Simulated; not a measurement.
These are the eigenvalues of the occupied orbitals of an atom or ion with whole-number occupations (hartree). Method: non-relativistic Kohn-Sham, exchange-only B88, spin-polarised, spherical densities, point nucleus; computed with a radial shooting solver on a logarithmic mesh with Libxc functionals.

orbital  eigenvalue
1s        -5154.637
2s        -926.8376
2p        -901.6515
3s        -249.1819
3p        -236.4054
3d        -212.5102
4s        -71.32165
4p        -65.08691
4d        -53.37081
4f        -36.88264
5s        -19.54308
5p        -16.87106
5d        -12.04220
5f         -5.97817
6s         -5.95636
6p         -5.07156

Which element is it, and in what charge state? The configuration may be excited. Open shells, if any, are filled with parallel spins first.

Answer. Z = 108, hassium, charge +8: Hs8+ in [Rn] 5f14. The list shows which subshells hold electrons but not how many an open one holds; the 1s level, -5154.6 hartree, gives Z - s = 101.5 by -(Z - s)^2/2, which with screening narrows Z to a few neighbours, and the depths of the outer levels then fix element, charge and occupations together.

The calculation behind this took 0.35 s of wall time on one thread (processor not recorded).
